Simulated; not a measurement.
Input file:

```yaml
crystal:
  periodic: [false, false, false]
  atoms:
    - { symbol: B, position_ang: [0.0, 0.0, 0.0] }
    - { symbol: H, position_ang: [0.0, 0.0, 1.44] }
    - { symbol: C, position_ang: [1.3856, 0.0, -0.8] }
    - { symbol: H, position_ang: [1.7152, -1.0462, -0.9702] }
    - { symbol: H, position_ang: [1.2491, 0.508, -1.7774] }
    - { symbol: H, position_ang: [2.1552, 0.5381, -0.2082] }
    - { symbol: C, position_ang: [-1.3856, 0.0, -0.8] }
    - { symbol: H, position_ang: [-1.9458, -0.9305, -0.5708] }
    - { symbol: H, position_ang: [-1.9898, 0.8797, -0.4946] }
    - { symbol: H, position_ang: [-1.1839, 0.0508, -1.8903] }
    - { symbol: Si, position_ang: [0.0, 0.0, 3.2] }
    - { symbol: H, position_ang: [-0.7436, -1.1581, 3.6874] }
    - { symbol: H, position_ang: [1.3747, -0.0649, 3.6874] }
    - { symbol: H, position_ang: [-0.6311, 1.223, 3.6874] }
magnetization:
  spin_polarized: true
  initial_magnetization: 1
basis:
  gaussian: { orbitals: def2-SVP }
hamiltonian:
  xc: pbe
relax:
  f_tol: 0.15
  max_steps: 25
  restrain:
    - { distance: [1, 10], at: 1.46, k: 30.0 }
    - { distance: [0, 1], at: 2.39, k: 30.0 }
output:
  orbitals: {}
```

Command:

```bash
$ dft run input.yaml --threads 4 --pin off --max-ram 5120MiB --backend cpu --events-out ev --progress --plain --runs-dir out
```

Hardware: 4 threads of Arm Neoverse V2, with other jobs on the host.

Question: Roughly how long does this run take, and how much memory?

Answer: 14 s, with a peak of 0.17 GiB, for 7 ionic steps.
